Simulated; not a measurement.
Isoelectronic series with 6 electrons, all held in the configuration [He] 2s2 2p2, which need not be the ground one along the series. All-electron calculation, Dirac Kohn-Sham, PBE, spin-unpolarised, spherical densities, finite nucleus; open shells fill j = l - 1/2 first; Fermi nuclear charge, rms radius of each element as measured or else 0.836 A^(1/3) + 0.57 fm. Program: a radial shooting solver on a logarithmic mesh with Libxc functionals. Total energies (hartree) and mean radii <r> (bohr):

Pt72+: E (hartree) -9793.3779; 2p1/2 0.05681; 2s1/2 0.06939; 1s1/2 0.01711
Hg74+: E (hartree) -10371.4101; 2p1/2 0.05480; 2s1/2 0.06707; 1s1/2 0.01655
Pb76+: E (hartree) -10972.3165; 2p1/2 0.05287; 2s1/2 0.06485; 1s1/2 0.01602
Po78+: E (hartree) -11596.9721; 2p1/2 0.05102; 2s1/2 0.06272; 1s1/2 0.01551
Rn80+: E (hartree) -12246.2523; 2p1/2 0.04923; 2s1/2 0.06068; 1s1/2 0.01501
Ra82+: E (hartree) -12921.6397; 2p1/2 0.04751; 2s1/2 0.05871; 1s1/2 0.01453
Th84+: E (hartree) -13624.0166; 2p1/2 0.04586; 2s1/2 0.05681; 1s1/2 0.01408
U86+: E (hartree) -14354.7357; 2p1/2 0.04425; 2s1/2 0.05498; 1s1/2 0.01363
Pu88+: E (hartree) -15115.4315; 2p1/2 0.04270; 2s1/2 0.05320; 1s1/2 0.01320
Cm90+: E (hartree) -15908.3032; 2p1/2 0.04119; 2s1/2 0.05149; 1s1/2 0.01278
Cf92+: E (hartree) -16733.8520; 2p1/2 0.03972; 2s1/2 0.04982; 1s1/2 0.01238
Fm94+: E (hartree) -17594.4598; 2p1/2 0.03829; 2s1/2 0.04821; 1s1/2 0.01198
No96+: E (hartree) -18492.6647; 2p1/2 0.03690; 2s1/2 0.04664; 1s1/2 0.01160
Rf98+: E (hartree) -19430.1226; 2p1/2 0.03554; 2s1/2 0.04511; 1s1/2 0.01122
Sg100+: E (hartree) -20410.5045; 2p1/2 0.03421; 2s1/2 0.04362; 1s1/2 0.01086
Hs102+: E (hartree) -21436.6301; 2p1/2 0.03290; 2s1/2 0.04217; 1s1/2 0.01050
Ds104+: E (hartree) -22509.6704; 2p1/2 0.03162; 2s1/2 0.04075; 1s1/2 0.01015
Cn106+: E (hartree) -23636.5608; 2p1/2 0.03036; 2s1/2 0.03936; 1s1/2 0.009805

Cost: 18 timed runs behind this needed 0.03 to 0.07 s of wall time each (median 0.04 s), on one thread (processor not recorded).
